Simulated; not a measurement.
One change: `[F][Hf]([F])([Cl])[c]1ccccc1` becomes `[Cu][c]1ccccc1`.

PBE0-D4/def2-TZVP geometries, multiplicity 1. Each molecule was computed in one conformer, which needn't be the lowest.

Elements past krypton have def2 core potentials. Scalar relativity is left out up to krypton.

```tsv
property	`[F][Hf]([F])([Cl])[c]1ccccc1`
HOMO–LUMO gap (ωB97M-V/def2-TZVPP) / eV	10.11
HOMO energy (ωB97M-V/def2-TZVPP) / eV	-9.74
HOMO energy (PBE/def2-TZVPP) / eV	-6.69
HOMO–LUMO gap (PBE0/def2-TZVPP) / eV	6.03
HOMO–LUMO gap (B3LYP/def2-TZVPP) / eV	5.61
size of the dipole moment (B3LYP/def2-TZVPP) / D	2.08
```

Problem. What does the change do to each property? (Best estimate.)

Solution. Computed: 
```json
{"property": "HOMO–LUMO gap (ωB97M-V/def2-TZVPP) / eV", "`[Cu][c]1ccccc1`": "8.19", "shift": "-1.92"}
{"property": "HOMO energy (ωB97M-V/def2-TZVPP) / eV", "`[Cu][c]1ccccc1`": "-8.69", "shift": "1.05"}
{"property": "HOMO energy (PBE/def2-TZVPP) / eV", "`[Cu][c]1ccccc1`": "-5.29", "shift": "1.40"}
{"property": "HOMO–LUMO gap (PBE0/def2-TZVPP) / eV", "`[Cu][c]1ccccc1`": "4.41", "shift": "-1.62"}
{"property": "HOMO–LUMO gap (B3LYP/def2-TZVPP) / eV", "`[Cu][c]1ccccc1`": "3.96", "shift": "-1.65"}
{"property": "size of the dipole moment (B3LYP/def2-TZVPP) / D", "`[Cu][c]1ccccc1`": "2.23", "shift": "0.15"}
```

With PBE0 the HOMO rises by 1.28 eV and the LUMO falls by 0.34 eV, so the gap narrows by about 1.62 eV. PBE moves the HOMO by 1.40 eV and ωB97M-V by 1.05 eV. Dipoles are sizes alone; their direction can turn.

B3LYP here is the variant with VWN-RPA as its local correlation; programs differ in this.

Positive LUMOs are unbound, so they and the gaps depend on the basis.

Wall times of runs on species here (12 to 15 atoms): PBE0-D4/def2-TZVPP single point (2 runs), 4.8 to 11 s each; B97M-V/def2-TZVPP single point (2 runs), 13 to 16 s each; wB97M-V/def2-TZVPP single point (2 runs), 18 to 19 s each; PBE0-D4/def2-TZVP relaxation (2 runs), 50 to 68 s each; PBE0-D4/def2-TZVP vibrational analysis (2 runs), 3.6 to 4.2 min each. They ran on one NVIDIA H100 GPU, with 2 to 4 threads of AMD EPYC 7R13 (where recorded). Some hosts and some GPUs were shared, so the times are rough. The program was a development build.
